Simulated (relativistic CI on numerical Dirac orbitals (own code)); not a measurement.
Radial Dirac CI calculation of Db III.

Command:

```sh
python run_levels.py task.json out
```

Input:

```
atom Db  Z=105  charge=2  electrons=103
nucleus A=268  rms_radius_fm=5.9599
hamiltonian dirac-coulomb  breit=on  qed=on  c_scale=1
orbitals kli  potential=per-configuration
slater_scale 1
correlation none
mixing on
grid step=0.08 r_max=107.9
scf mixing=0.4 start=green max_iterations=81 tolerance=2e-08 node_fill=0.05
configurations
  [Rn] 5f14 6d2 7s
  [Rn] 5f14 6d 7s2
  [Rn] 5f14 6d3
end
```

Output:

```
SCF 1: [Rn] 5f14 6d2 7s
 iter      energy (Ha)   residual   last orbital (Ha)
    1    -39631.882652   3.17e+00     -1.54250
    2    -39691.574055   1.30e+00     -0.99135
    3    -39696.314409   5.10e-01     -0.92047
    4    -39697.089471   2.64e-01     -0.92821
    5    -39697.263325   3.14e-02     -0.91948
    6    -39697.279097   5.61e-03     -0.92206
    7    -39697.279430   3.22e-03     -0.92265
    8    -39697.280431   9.07e-04     -0.92327
    9    -39697.280298   1.65e-04     -0.92319
   10    -39697.280259   2.81e-05     -0.92317
   11    -39697.280265   3.40e-07     -0.92318
   12    -39697.280265   5.01e-08     -0.92318
   13    -39697.280265   3.06e-09     -0.92318
SCF 2: [Rn] 5f14 6d 7s2
 iter      energy (Ha)   residual   last orbital (Ha)
    1    -39633.071685   3.14e+00     -1.54250
    2    -39691.571581   1.30e+00     -1.00488
    3    -39696.332670   5.22e-01     -0.95392
    4    -39697.158879   2.43e-01     -0.96777
    5    -39697.303122   2.55e-02     -0.96625
    6    -39697.311069   1.16e-02     -0.96776
    7    -39697.314433   1.38e-03     -0.96905
    8    -39697.314878   8.36e-04     -0.96961
    9    -39697.314739   1.43e-04     -0.96958
   10    -39697.314706   1.07e-05     -0.96958
   11    -39697.314707   3.60e-07     -0.96958
   12    -39697.314707   6.46e-08     -0.96958
   13    -39697.314707   8.13e-09     -0.96958
SCF 3: [Rn] 5f14 6d3
 iter      energy (Ha)   residual   last orbital (Ha)
    1    -39630.611353   3.18e+00     -2.08263
    2    -39691.507317   1.30e+00     -1.00118
    3    -39696.255984   4.97e-01     -0.80300
    4    -39697.124003   1.98e-01     -0.80190
    5    -39697.203843   4.11e-02     -0.77496
    6    -39697.200426   2.51e-02     -0.76861
    7    -39697.206639   4.26e-03     -0.77250
    8    -39697.207985   1.88e-03     -0.77399
    9    -39697.207700   2.63e-04     -0.77354
   10    -39697.207642   3.99e-05     -0.77347
   11    -39697.207649   1.81e-06     -0.77348
   12    -39697.207649   2.92e-08     -0.77348
   13    -39697.207649   1.46e-09     -0.77348
orbital energies (Ha): 5f5/2 -1.7325  5f7/2 -1.6120  6s -3.8648  6p1/2 -2.8145  6p3/2 -1.9724  6d3/2 -0.8775  6d5/2 -0.8235  7s -0.9232
configuration averages (Ha): Dirac-Coulomb, Breit, QED
  6d2 7s                      -39697.280265   61.734090   44.440371
  6d 7s2                      -39697.314707   61.735045   44.442027
  6d3                         -39697.207649   61.733146   44.438762
levels: no., configuration, term, J, E (cm-1), weight
   1 6d 7s2                 2D   3/2              0.0  0.40
   2 6d2 7s                 4F   5/2           4094.2  0.65
   3 6d2 7s                 4F   3/2           4211.5  0.65
   4 6d 7s2                 2D   5/2           8983.4  0.41
   5 6d2 7s                 4F   7/2           9587.0  0.97
   6 6d2 7s                 4F   9/2          14211.5  0.92
   7 6d2 7s                 4P   1/2          15101.2  0.77
   8 6d3                    4F   3/2          16800.0  0.54
   9 6d2 7s                 4P   3/2          17938.8  0.92
  10 6d3                    2P   1/2          18145.6  0.40
  11 6d3                    4F   3/2          19478.8  0.35
  12 6d2 7s                 4P   5/2          19641.5  0.61
  13 6d3                    4F   5/2          20641.0  0.43
  14 6d3                    4F   5/2          21484.4  0.49
lowest total energy -39591.206882 Ha
end: converged
```

Against the reference input this run has: grid step 0.08. The reference run ends at -39591.226883 Ha with Breit and QED terms. The iteration limit was 81 against 150. This setting is bad on purpose; its numbers may not be properties of the ion.

With so few configurations and no correlation the model can put configurations in the wrong order; the tabulated ground configuration is [Rn] 5f14 6d2 7s.
